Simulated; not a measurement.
Values are calculated unless marked as measured or tabulated.
The terbium ion Tb11+, 54 electrons, occupied as [Ar] 3d10 4s2 4p5 4d10 4f7 5s2 (not the ground configuration). Code: a radial shooting solver on a logarithmic mesh with Libxc functionals. Model: non-relativistic Kohn-Sham, PBE, spin-polarised, spherical densities, point nucleus; open shells are filled with parallel spins first (spin-orbit coupling, left out, can overturn this in heavy ions); relativity is left out, which matters for an element this heavy.

X-ray form factor f0, the Fourier transform of the density (f0(0) = 54):

| sin(theta)/lambda (1/angstrom) | f0 (electrons) |
|---|---|
| 0.05 | 53.723 |
| 0.1 | 52.911 |
| 0.15 | 51.616 |
| 0.2 | 49.917 |
| 0.25 | 47.908 |
| 0.3 | 45.689 |
| 0.4 | 40.978 |
| 0.5 | 36.363 |
| 0.6 | 32.173 |
| 0.8 | 25.487 |
| 1 | 20.940 |
| 1.25 | 17.392 |
| 1.5 | 15.069 |
| 2 | 11.397 |

Cost: the calculation behind this needed 0.2 s of wall time on one thread (processor not recorded).
